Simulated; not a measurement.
A nudged elastic band was laid between two geometries of C₂H₉NSSi₂ (15 atoms, charge 0, multiplicity 1).

The calculation used RKS revPBE-D4/STO-3G.

| Item | Value |
| --- | --- |
| movable images | 5 |
| climbing image | yes |
| spring | 5.0 eV/Å² |
| optimiser | quadratic models (default) |
| start path | through a guess of the saddle point |
| force threshold | 0.05 eV/Å |
| iteration limit | 60 |
| end points | relaxed |

Initial state:

```xyz
15
Properties=species:S:1:pos:R:3
N -1.304 1.196 1.166
C -0.438 0.241 0.500
C -0.645 -1.108 0.520
Si 0.505 -2.391 -0.175
Si 1.025 1.145 -0.290
S 0.258 3.115 -0.691
H -1.225 2.132 0.638
H -2.313 0.873 1.175
H -1.570 -1.468 1.007
H 0.242 -2.646 -1.590
H 1.893 -1.958 -0.061
H 0.343 -3.650 0.541
H 2.155 1.284 0.622
H 1.462 0.481 -1.515
H -0.409 2.705 -1.818
```

Final state:

```xyz
15
Properties=species:S:1:pos:R:3
N -1.475 1.172 0.827
C -0.542 0.197 0.293
C -0.660 -1.147 0.498
Si 0.569 -2.434 -0.025
Si 0.868 1.071 -0.626
S 0.131 3.064 -0.964
H -1.439 2.041 0.190
H -2.463 0.790 0.861
H -1.563 -1.497 1.032
H 0.118 -3.165 -1.208
H 1.847 -1.810 -0.344
H 0.777 -3.410 1.040
H 2.114 1.096 0.138
H 1.107 0.452 -1.924
H 0.589 3.528 0.242
```

Q: What changes between the two ends?

A: No bond is made or broken. The dihedral C2–Si5–S6–H15 goes from -79 to 88°.

Q: What energy profile does the band end with?

A: The run converged. The highest image is number 2 of 0 to 6, 4.3 kcal/mol above the first end and 4.5 kcal/mol above the last; the last end lies 0.3 kcal/mol below the first. A vibrational analysis at the climbing image gives one clearly imaginary mode, 197i cm⁻¹: a first-order saddle point. Limits of this set-up: minimal basis.

| image | path coordinate (Å) | energy (kcal/mol) | dihedral C2–Si5–S6–H15 (°) |
| --- | --- | --- | --- |
| 0 | 0.00 | 0.0 | -79 |
| 1 | 1.44 | 0.7 | -65 |
| 2 | 2.87 | 4.3 | 8 |
| 3 | 4.27 | 3.2 | 67 |
| 4 | 5.67 | 1.8 | 109 |
| 5 | 7.07 | 0.0 | 96 |
| 6 | 8.47 | -0.3 | 88 |

Q: What is the geometry of the highest image?

A: 
```xyz
15
Properties=species:S:1:pos:R:3
N -1.142 1.232 1.400
C -0.341 0.343 0.549
C -0.592 -0.998 0.504
Si 0.423 -2.303 -0.355
Si 1.116 1.209 -0.277
S 0.402 2.426 -1.898
H -1.355 2.138 0.881
H -2.089 0.780 1.580
H -1.488 -1.350 1.051
H 0.551 -2.020 -1.781
H 1.768 -2.399 0.204
H -0.237 -3.592 -0.197
H 1.816 2.030 0.710
H 2.061 0.218 -0.780
H -0.913 2.236 -1.561
```

Q: What are the harmonic wavenumbers there?

A: 197i, 5i, 116, 132, 159, 184, 302, 353, 388, 467, 568, 604, 611, 706, 736, 749, 808, 858, 879, 898, 982, 1043, 1086, 1089, 1093, 1201, 1266, 1429, 1720, 1777, 2553, 2566, 2598, 2611, 2632, 2869, 3297, 3400, 3601 cm⁻¹.

The band took 33 iterations and of the order of 11 core-minutes.

The run took 11 min on 1 thread of Arm Neoverse V1, on a shared host, peak memory 0.11 GiB.
